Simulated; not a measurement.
Results at the PBE0-D4/def2-TZVP geometry: HOMO–LUMO gap (B3LYP/def2-TZVPP) 11.03 eV; HOMO–LUMO gap (PBE/def2-TZVPP) 8.84 eV; HOMO energy (PBE/def2-TZVPP) -9.11 eV.

Each molecule was computed in one conformer, which needn't be the lowest.

Problem. Which molecule gave them?
A. `FC(F)(F)O[SiH](OC(F)(F)F)OC(F)(F)F`
B. `CS[SiH](F)Cl`
C. `C=C[Si](O)(O)O`
D. `CC(C)(C)O[Si](Cl)(Cl)OC(C)(C)C`

Solution. A. The others give `C=C[Si](O)(O)O`: 7.13, 5.40, -6.87; `CC(C)(C)O[Si](Cl)(Cl)OC(C)(C)C`: 8.52, 6.70, -6.84; `CS[SiH](F)Cl`: 6.81, 5.10, -6.32.

B3LYP here is the variant with VWN-RPA as its local correlation; programs differ in this.

Wall times of runs on species here: PBE0-D4/def2-TZVP vibrational analysis (2 runs), 2.3 to 3.7 min each. They ran on 4 threads of Arm Neoverse V1. Shared hosts; development build.
